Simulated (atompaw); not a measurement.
## Cm (Z = 96): PAW (atompaw) pseudisation with LDA (PW92), scalar-relativistic reference atom.

* Element: curium
* Generator: atompaw 4.2.0.5
* Type: PAW
* Functional: LDA (PW92)
* Relativity: scalar-relativistic
* Frozen core: [Xe] 4f14 5d10
* Valence charge: 18
* Reference configuration: 5f8 6s2 6p6 6d0 7s2 7p0
* Partial waves: 6s (bound): rc 1.50 bohr; 7s (bound): rc 0.70 bohr; 6p (bound): rc 3.00 bohr; 7p (bound, empty): rc 3.00 bohr; 6d (bound, empty): rc 3.00 bohr; 6d channel at 3 Ry: rc 3.00 bohr; 5f (bound): rc 1.65 bohr; 5f channel at 0.4 Ry: rc 1.65 bohr
* Local potential: bessel scheme, radius 2.10 bohr
* Core correction: smooth core density matched at 1.95 bohr
* Augmentation charge: sinc compensation charge, radius 2.60 bohr; PAW radius 3.00 bohr; waves and projectors: custom polynom2 7 10 vanderbiltortho

All-electron outer shells of the reference configuration (LDA (PW92), scalar-relativistic, ld1.x):

| shell | level (eV) | outermost node (bohr) | outermost maximum (bohr) |
| --- | --- | --- | --- |
| 5p | -242.52 | 0.38 | 0.65 |
| 5d | -116.32 | 0.40 | 0.73 |
| 6s | -52.89 | 0.72 | 1.23 |
| 6p | -23.49 | 0.82 | 1.49 |
| 7s | -4.10 | 1.62 | 3.36 |
| 5f | -3.22 | 0.40 | 0.93 |
| 6d | -1.21 | 0.99 | 2.46 |
| 7p | -0.97 | 2.11 | 5.07 |

Task: Does this generation succeed?

Result: No. atompaw 4.2.0.5 stopped with "atompaw: The overlap operator has at least one negative eigenvalue!": the overlap operator built from these waves and projectors is not positive definite.

The atompaw run behind this lasted 20 s of wall time on one thread (processor not recorded).
